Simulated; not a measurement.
All-electron atom: Pa38+ in [Kr] 4d10 4f7 (the NIST ground configuration). Method: Dirac Kohn-Sham, PBE, spin-unpolarised, spherical densities, finite nucleus; open shells fill j = l - 1/2 first; Fermi nuclear charge, rms radius 5.6995 fm; computed with a radial shooting solver on a logarithmic mesh with Libxc functionals.

Normalised radial functions P(r) = r R(r) (large component), r in bohr:

r	4s1/2	4f5/2
0.001535	0.3809	0.0000
0.001983	0.4376	0.0000
0.002582	0.4958	0.0000
0.003336	0.5462	0.0000
0.004309	0.5819	0.0000
0.005566	0.5905	0.0001
0.00719	0.5557	0.0002
0.009287	0.4588	0.0004
0.012	0.2829	0.0009
0.0155	0.0216	0.0022
0.02002	-0.3065	0.0053
0.02586	-0.6409	0.0125
0.03367	-0.8722	0.0294
0.04349	-0.8325	0.0649
0.05618	-0.4176	0.1368
0.07258	0.3225	0.2717
0.09375	1.0630	0.5010
0.1211	1.2691	0.8438
0.1564	0.5632	1.2717
0.2021	-0.7992	1.6764
0.261	-1.9248	1.8821
0.3372	-2.0505	1.7396
0.4356	-1.3248	1.2677
0.5672	-0.5048	0.6682
0.7326	-0.1115	0.2420
0.9464	-0.0122	0.0523
1.222	-0.0005	0.0057
1.579	0.0000	0.0003

4s1/2: eigenvalue -2646.0 eV, 3 radial nodes at r = 0.0158, 0.0655, 0.175 bohr, <r> = 0.315 bohr, 90 % of the charge inside 0.449 bohr. 4f5/2: eigenvalue -1657.2 eV, 0 radial nodes, <r> = 0.319 bohr, 90 % of the charge inside 0.480 bohr.

Time and hardware: the run behind this took 6.1 s (wall time) on one thread (processor not recorded).
